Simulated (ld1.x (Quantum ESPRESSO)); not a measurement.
# Cutoff test, Re (Z = 75), TM semilocal

ld1.x (Quantum ESPRESSO) 7.5 input, shortened:

```
&input
   title='Re', zed=75., rel=1, dft='PZ', iswitch=3,
   config='[Xe] 4f14 5d5 6s2 6p0'
 /
 &inputp
   pseudotype=1, tm=.true., lloc=1,
   nlcc=.false.
 /
3
5S  1  0   2.00   0.00  1.25  1.25  0.0
5D  3  2   5.00   0.00  2.50  2.50  0.0
5P  2  1   6.00   0.00  1.25  1.25  0.0
 &test
   configts(1)='5s2 5p6 5d5 6s2 6p0'
 /
```

Occupied shells without a wave of their own: 6s. They enter only through the test configuration that unscreens the potential.

The pseudo-atom Hamiltonian at the reference potential is diagonalised in spherical Bessel functions j_l(qr) that vanish at 20 bohr, with q² up to the cutoff. All-electron valence levels (Ry): 5s -6.2846, 6s -0.4529, 5d -0.4096, 5p -3.4698, 6p -0.1057.

Q: How do the lowest levels (Ry) of each channel move with the cutoff, and are there ghosts?

A:

```tsv
cutoff (Ry)	s #1	s #2	d #1	d #2	p #1	p #2	Σ f·Δε (mRy)
8	-5.4363	-0.3832	-0.0847	0.0713	-2.6843	-0.0580	8213.8
12	-5.4657	-0.3901	-0.2439	0.0666	-3.1784	-0.0863	4379.8
21	-5.8650	-0.4169	-0.3939	0.0646	-3.3253	-0.0997	1896.3
30	-6.1330	-0.4482	-0.4088	0.0644	-3.3574	-0.1007	1031.1
45	-6.2399	-0.4683	-0.4095	0.0644	-3.4434	-0.1051	257.3
55	-6.2423	-0.4690	-0.4095	0.0644	-3.4608	-0.1063	146.3
70	-6.2611	-0.4699	-0.4096	0.0644	-3.4650	-0.1067	81.6
100	-6.2822	-0.4723	-0.4096	0.0644	-3.4680	-0.1068	16.8
120	-6.2827	-0.4725	-0.4096	0.0644	-3.4695	-0.1069	6.3
180	-6.2845	-0.4726	-0.4096	0.0644	-3.4698	-0.1069	0.8
230	-6.2846	-0.4726	-0.4096	0.0644	-3.4699	-0.1069	0.2
400	-6.2847	-0.4726	-0.4096	0.0644	-3.4699	-0.1069	0.0
```

Result: no extra level below or beside the all-electron valence levels (s, d, p tested); the semilocal form is local in each channel, so this says nothing of the separable form that plane-wave codes build from it; 10 mRy is reached at 110 Ry and 1 mRy at 180 Ry.

Its largest configuration-test error is -1109 meV.

The run behind this took 2.4 s of wall time on one thread (processor not recorded).
